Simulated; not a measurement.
The program was given this input:
Input:
```yaml
crystal:
  periodic: [false, false, false]
  atoms:
    - {symbol: O, position_ang: [-0.62050133, 1.34233342, -0.06705270]}
    - {symbol: S, position_ang: [-0.13544151, -0.02776763, 0.02131746]}
    - {symbol: O, position_ang: [0.02178019, -0.49165105, 1.39326587]}
    - {symbol: O, position_ang: [-0.77967893, -0.96380427, -0.87265814]}
    - {symbol: O, position_ang: [1.43686759, 0.08496572, -0.51912808]}
    - {symbol: H, position_ang: [1.69932377, 0.66953173, 0.18350485]}
basis:
  gaussian:
    orbitals: pcseg-0.json
hamiltonian:
  xc: cam_b3lyp
total_charge: -1
```
The basis file holds pcseg-0 in the JSON format of the Basis Set Exchange.

Question: What number of basis functions does CAM-B3LYP/pcseg-0 give?

Answer: 51

Question: Give the total energy at the level CAM-B3LYP/pcseg-0.

Answer: -18994.5183 eV

The anion is hydrogen sulfate, which binds its extra electron firmly. But pcseg-0 has neither diffuse functions nor d functions on sulfur, so this total energy is far from the basis-set limit.
